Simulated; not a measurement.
**Which method gave which barrier?**

Saddle point of C$_{6}$H$_{15}$BO, closed shell (C₃H₉B ([CH3][B]([CH3])[CH3]) + C₃H₆O (CC(C)=O) → C₆H₁₅BO ([CH3][B]([CH3])[O][C]([CH3])([CH3])[CH3]); bonds formed: B1–O5, C2–C6; bonds broken: B1–C2), PBE0-D4/def2-TZVP structure:

```csv
atom,x (Å),y (Å),z (Å)
B1,-0.9386,0.0186,0.2190
C2,0.1632,-1.3330,-0.1728
C3,-2.0574,-0.0463,-0.9198
C4,-1.3869,-0.1721,1.7409
O5,-0.1862,1.3818,0.0831
C6,0.8807,0.6913,-0.1705
C7,1.3879,0.7013,-1.5796
C8,1.9109,0.6083,0.9152
H9,-0.6119,-2.0243,0.1705
H10,1.0562,-1.6039,0.3890
H11,0.3170,-1.5265,-1.2324
H12,-1.6611,0.0599,-1.9349
H13,-2.6133,-0.9891,-0.8852
H14,-2.7752,0.7673,-0.7715
H15,-1.9958,-1.0749,1.8618
H16,-0.5584,-0.2508,2.4525
H17,-1.9966,0.6808,2.0557
H18,1.8669,1.6773,-1.7213
H19,0.5648,0.6261,-2.2878
H20,2.1292,-0.0756,-1.7648
H21,2.3530,1.6086,0.9877
H22,1.4479,0.3807,1.8732
H23,2.7036,-0.1056,0.6915
```

Computed with an electronic-structure code (basis: def2-TZVPP, with def2-QZVPP for the basis limit); correlated methods freeze the cores. Extrapolation: Hartree–Fock as exp(−7.88 √X), correlation as X^−2.97. Four methods, as single points on the PBE0-D4 structures, gave these electronic barriers from the start structure: 19.59, 21.28, 25.07, 41.95 kcal/mol.

Task: The methods were, in alphabetical order, BLYP-D4, CCSD(T), HF, PBE0-D4. Which gave which? (Judge from chemistry; the calculation decides.)

Result: By the calculation: PBE0-D4 19.59; CCSD(T) 21.28; BLYP-D4 25.07; HF 41.95 kcal/mol. For comparison, CCSD(T) at an estimated basis limit (MP2 extrapolated from triple and quadruple zeta, plus CCSD(T) − MP2 in triple zeta) gives 21.73 kcal/mol.

The T1 diagnostic stays at or below 0.013.

Labels in which every atom is bracketed show which atoms are joined, not bond orders.

For scale, one of the runs: CCSD(T)/def2-TZVPP, 458 basis functions, launched by `dft run in.yaml --threads 4 --pin off --events-out ev --progress --plain --max-ram 66560MiB --backend cuda --devices 0, --max-vram 37GiB`. The run took 71 s on 4 CPU threads of an AMD EPYC 7R13 and a share of one NVIDIA H100 (shared host), with 0.94 GiB of host memory at its peak.
